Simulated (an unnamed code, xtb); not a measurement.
## C5H8Ge: which of two isomers lies lower

Structure a: `[GeH3][CH]1C=CC=C1`, a singlet. Structure b: `[GeH3][C]1=CCC=C1`, a singlet. Both are isolated molecules in the gas phase, relaxed with B3LYP-D3(BJ)/def2-SVP.

Quicker runs give these differences E(b) − E(a): GFN2-xTB +9.0 kJ/mol; HF/STO-3G −14.8 kJ/mol (at GFN2-xTB geometries); r2SCAN-D4/def2-SVP +15.3 kJ/mol (at GFN2-xTB geometries).

Estimate which is lower in electronic energy at CCSD(T)/def2-SVP + ΔMP2/def2-TZVPP, and by roughly how much.

The CCSD(T)/def2-SVP + ΔMP2/def2-TZVPP calculation puts structure a lower, by 12.9 kJ/mol.

Level by level:

```
                             level               geometry  E(b) − E(a) (kJ/mol)  departure from the last row (kJ/mol)  job, with rough time for the two
                          GFN2-xTB               GFN2-xTB                    +9.0                                  −3.9                      optimisation
                         HF/STO-3G               GFN2-xTB                   −14.8                                 −27.7               single point, 1.1 s
                r2SCAN-D4/def2-SVP               GFN2-xTB                   +15.3                                  +2.3               single point, 5.5 s
             B3LYP-D3(BJ)/def2-SVP  B3LYP-D3(BJ)/def2-SVP                   +13.1                                  +0.1             optimisation, 1.8 min
                       HF/def2-SVP  B3LYP-D3(BJ)/def2-SVP                    +2.4                                 −10.6           part of the CCSD(T) run
                      MP2/def2-SVP  B3LYP-D3(BJ)/def2-SVP                   +16.9                                  +3.9           part of the CCSD(T) run
                  CCSD(T)/def2-SVP  B3LYP-D3(BJ)/def2-SVP                    +9.8                                  −3.1                      single point
CCSD(T)/def2-SVP + ΔMP2/def2-TZVPP  B3LYP-D3(BJ)/def2-SVP                   +12.9                                                     single point, 2 min
```

As drawn, both hold the same kinds of bond in the same numbers.

HF/STO-3G puts the two in the other order. The largest departure from CCSD(T)/def2-SVP + ΔMP2/def2-TZVPP is that of HF/STO-3G, 27.7 kJ/mol. The last row adds to CCSD(T) the change of the MP2 difference between the two basis sets, here +3.1 kJ/mol.

With thermal terms from frequencies at re-optimised GFN2-xTB minima (ideal gas, soft modes damped towards free rotors, one conformer each, 298.15 K, 1 atm): the zero-point term adds +0.1 kJ/mol; ΔH is +13.7 and ΔG +12.1 kJ/mol.

The correlated steps freeze 14 core orbitals; the filled d shell of Ge is correlated, in a basis made for valence electrons. Programs: unnamed code, xtb 6.7.1; the last row on 2 threads of Intel(R) Xeon(R) Processor @ 2.70GHz on a shared host.
